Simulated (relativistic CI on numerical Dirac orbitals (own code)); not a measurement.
**Forbidden lines of Mc XLVII**

Computed by Dirac-Coulomb-Breit CI, orbitals from a KLI potential per configuration, a model potential for QED, unscaled Slater integrals (own radial code, finite nucleus).

Configurations in the expansion (outside the closed core [Kr] 4d10 4f14): 5s2.5p6.5d, 5s2.5p6.5f, 5s2.5p5.5d2, 5s2.5p6.5g, 5s2.5p5.5d.5f, 5s2.5p6.6s, 5s.5p6.5d2, 5s2.5p5.5d.5g, 5s2.5p6.6p, 5s.5p6.5d.5f, 5s2.5p6.6d, 5s2.5p5.5d.6s, 5s.5p6.5d.5g, 5s2.5p6.6f, 5s2.5p5.5d.6p, 5s2.5p6.7s, 5s2.5p6.6g, 5s2.5p6.7p, 5s.5p6.5f.6s, 5s2.5p5.5d.6d, 5p6.5d3, 5p5.5d4, 5p5.5d3.5f, 5p6.5d.5f2, 5p6.5f3, 5p5.5d2.5f2, 5p6.5f2.5g, 5p5.5d.5f3, 5p6.5f2.6s, 5s.5p6.5f2, 5s.5p5.5f3. Double excitations out of closed p, d and f shells are left out; levels of such configurations are missing from the list, as are those of other unlisted configurations, and high levels can miss mixing partners. These lack a partner that the ground configuration has and come out too high: 5s2.5p5.5d.5g, 5s2.5p5.5d.6s, 5s2.5p5.5d.6p, 5s2.5p5.5d.6d, 5s2.5p6.6p.

```
λ vac (Å)                       Lower                        Upper  Type   A (s⁻¹)  log gf
   32.570     5s2.5p5.5d2 4D°_5/2 [8]  5s2.5p5.5d.6s 4F°_9/2 [136]    E2  9.00e+07   -3.84
   32.828     5s2.5p5.5d2 4G°_9/2 [9]  5s2.5p5.5d.6s 4F°_9/2 [136]    E2  1.62e+08   -3.58
   32.885       5s2.5p6.5d 2D_3/2 [1]       5s2.5p6.6s 2S_1/2 [34]    E2  5.64e+08   -3.74
   32.901    5s2.5p5.5d2 4F°_7/2 [10]  5s2.5p5.5d.6s 4F°_9/2 [136]    E2  1.62e+08   -3.58
   33.097    5s2.5p5.5d2 4P°_5/2 [12]  5s2.5p5.5d.6s 4F°_9/2 [136]    E2  5.48e+07   -4.05
   33.190   5s2.5p5.5d2 2H°_11/2 [13]  5s2.5p5.5d.6s 4F°_9/2 [136]    E2  1.34e+08   -3.65
   37.721   5s2.5p5.5d2 4G°_11/2 [23]  5s2.5p5.5d.6s 4F°_9/2 [136]    E2  2.47e+08   -3.28
   37.838       5s2.5p6.5d 2D_5/2 [2]       5s2.5p6.6s 2S_1/2 [34]    E2  5.36e+08   -3.64
   37.920    5s2.5p5.5d2 2F°_7/2 [24]  5s2.5p5.5d.6s 4F°_9/2 [136]    E2  3.14e+07   -4.17
   38.243    5s2.5p5.5d2 4F°_9/2 [26]  5s2.5p5.5d.6s 4F°_9/2 [136]    E2  4.19e+07   -4.04
   38.895  5s2.5p5.5d.5f 4I_15/2 [75]  5s2.5p5.5d.5f 2I_13/2 [306]    E2  3.28e+07   -3.98
   38.895  5s2.5p5.5d.5f 4I_15/2 [75]  5s2.5p5.5d.5f 2I_13/2 [306]    M1  1.33e+08   -3.38
   39.166    5s2.5p5.5d2 2F°_7/2 [24]    5s2.5p5.5d2 2F°_5/2 [134]    M1  8.71e+07   -3.92
   39.232   5s2.5p5.5d2 4G°_11/2 [23]    5s2.5p5.5d2 2G°_9/2 [132]    E2  2.75e+07   -4.20
   39.232   5s2.5p5.5d2 4G°_11/2 [23]    5s2.5p5.5d2 2G°_9/2 [132]    M1  1.38e+08   -3.50
   39.421  5s2.5p5.5d.5f 4G_11/2 [83]  5s2.5p5.5d.5f 2I_13/2 [306]    M1  1.31e+07   -4.37
   39.421  5s2.5p5.5d.5f 4G_11/2 [83]  5s2.5p5.5d.5f 2I_13/2 [306]    E2  2.59e+07   -4.07
   39.447    5s2.5p5.5d2 2F°_7/2 [24]    5s2.5p5.5d2 2G°_9/2 [132]    E2  1.03e+07   -4.62
   39.552    5s2.5p5.5d2 2D°_5/2 [25]    5s2.5p5.5d2 2G°_9/2 [132]    E2  1.27e+07   -4.53
   39.634   5s2.5p5.5d2 2H°_11/2 [13]    5s2.5p5.5d2 2H°_9/2 [116]    E2  3.28e+07   -4.11
   39.634   5s2.5p5.5d2 2H°_11/2 [13]    5s2.5p5.5d2 2H°_9/2 [116]    M1  1.36e+08   -3.50
   39.718    5s2.5p5.5d2 2G°_7/2 [14]    5s2.5p5.5d2 2H°_9/2 [116]    M1  9.11e+06   -4.67
   39.718    5s2.5p5.5d2 2G°_7/2 [14]    5s2.5p5.5d2 2H°_9/2 [116]    E2  1.86e+07   -4.36
   39.797    5s2.5p5.5d2 4F°_9/2 [26]    5s2.5p5.5d2 2G°_9/2 [132]    E2  4.98e+07   -3.93
   39.797    5s2.5p5.5d2 4F°_9/2 [26]    5s2.5p5.5d2 2G°_9/2 [132]    M1  6.70e+07   -3.80
   40.135  5s2.5p5.5d.5f 4G_11/2 [90]  5s2.5p5.5d.5f 2I_13/2 [306]    M1  1.41e+07   -4.32
   40.135  5s2.5p5.5d.5f 4G_11/2 [90]  5s2.5p5.5d.5f 2I_13/2 [306]    E2  2.59e+07   -4.06
   40.271    5s2.5p5.5d2 2G°_7/2 [16]    5s2.5p5.5d2 2H°_9/2 [116]    M1  1.32e+07   -4.49
   40.271    5s2.5p5.5d2 2G°_7/2 [16]    5s2.5p5.5d2 2H°_9/2 [116]    E2  2.53e+07   -4.21
   40.272  5s2.5p5.5d.5f 4H_13/2 [92]  5s2.5p5.5d.5f 2I_13/2 [306]    E2  4.21e+07   -3.84
   40.272  5s2.5p5.5d.5f 4H_13/2 [92]  5s2.5p5.5d.5f 2I_13/2 [306]    M1  6.79e+07   -3.64
   40.451    5s2.5p5.5d2 2F°_7/2 [28]    5s2.5p5.5d2 2F°_5/2 [134]    M1  6.26e+07   -4.04
   40.594    5s2.5p5.5d2 2G°_9/2 [19]    5s2.5p5.5d2 2H°_9/2 [116]    E2  4.05e+07   -4.00
   40.594    5s2.5p5.5d2 2G°_9/2 [19]    5s2.5p5.5d2 2H°_9/2 [116]    M1  6.32e+07   -3.81
   40.595    5s2.5p5.5d2 4D°_5/2 [17]    5s2.5p5.5d2 4P°_1/2 [114]    E2  7.36e+07   -4.44
   40.751    5s2.5p5.5d2 2F°_7/2 [28]    5s2.5p5.5d2 2G°_9/2 [132]    E2  1.79e+07   -4.35
   40.758    5s2.5p5.5d2 4S°_3/2 [18]    5s2.5p5.5d2 4P°_1/2 [114]    M1  9.63e+07   -4.32
   41.519   5s2.5p5.5d.5f 2G_9/2 [99]  5s2.5p5.5d.5f 2I_13/2 [306]    E2  1.17e+07   -4.37
   41.673    5s2.5p5.5d2 2F°_5/2 [20]    5s2.5p5.5d2 2H°_9/2 [116]    E2  2.03e+07   -4.28
   42.371  5s2.5p5.5d.5f 2G_9/2 [106]  5s2.5p5.5d.5f 2I_13/2 [306]    E2  1.31e+07   -4.31
   43.298     5s2.5p6.5f 2F°_7/2 [32]    5s2.5p5.5d2 2G°_9/2 [132]    E2  1.24e+07   -4.46
   43.463    5s2.5p5.5d2 2D°_5/2 [33]    5s2.5p5.5d2 2G°_9/2 [132]    E2  2.04e+07   -4.24
   251.26       5s2.5p6.5d 2D_3/2 [1]        5s2.5p6.5d 2D_5/2 [2]    M1  6.72e+05   -4.42
   253.09     5s2.5p5.5d2 4G°_9/2 [9]    5s2.5p5.5d2 4G°_11/2 [23]    M1  8.45e+05   -4.01
   277.40     5s2.5p5.5d2 2G°_7/2 [6]      5s2.5p5.5d2 4G°_9/2 [9]    M1  8.30e+05   -4.02
```

Terms are leading LS components. Brackets give the number of a level in order of energy, since labels repeat. The list gives strong lines, with weight on those to low levels, among the lowest 400 of 7639 levels, so that lines to higher ones, which can be the strongest, are missing. Levels whose partners in the same complex of configurations lie outside the list can be far off, and so can their lines. Rates are taken at the computed energies, electric ones in the length gauge.

At this charge energies of transitions that change n are usually good to better than 1 %, and those within a shell (Δn = 0) to a few per cent.

LS names give the leading component of a level, which can be under half, so a name can repeat, a term be missing and a line seem to break the LS rules.

Cost: the calculation behind this took 15 s (wall time) on one thread of Arm Neoverse V1. The host was shared with other jobs, which can slow a run.
